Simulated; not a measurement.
H, configuration 1s1.

Method: non-relativistic Kohn-Sham, PBE, spin-unpolarised, spherical densities, point nucleus; without spin polarisation the odd electron is poorly described; computed with a radial shooting solver on a logarithmic mesh with Libxc functionals.

Energy parts (eV):
| part | energy |
|---|---|
| total | -12.488 |
| kinetic | 12.170 |
| electron-nucleus | -25.705 |
| Hartree | 7.886 |
| exchange-correlation | -6.840 |

Orbitals (lengths in bohr, moments of r in powers of bohr; <r^-3> diverges for s and p1/2):
| orbital | occ. | eigenvalue (eV) | <r> | <1/r> | <r^4> | <r^-3> |
|---|---|---|---|---|---|---|
| 1s | 1 | -6.4926 | 1.636 | 0.9446 | 36.71 | - |

The highest occupied level is 1s at -6.493 eV. For comparison, the ionisation energy in NIST's Atomic Spectra Database is 13.598 eV (theoretical). In exact Kohn-Sham theory the highest level is minus the ionisation energy, but local and semilocal functionals leave it too shallow, through self-interaction and a potential that decays too fast; potentials with the right tail come closer. The density falls to 0.001 e/bohr^3 at r = 2.99 bohr. Virial ratio -V/T = 2.02612. Summed over all electrons, <r^2> = 3.663 bohr^2, which gives a Langevin (diamagnetic) susceptibility term of -2.9 x 10^-6 cm^3/mol.

Cost: the run behind this took 0.02 s (wall time) on one thread (processor not recorded).
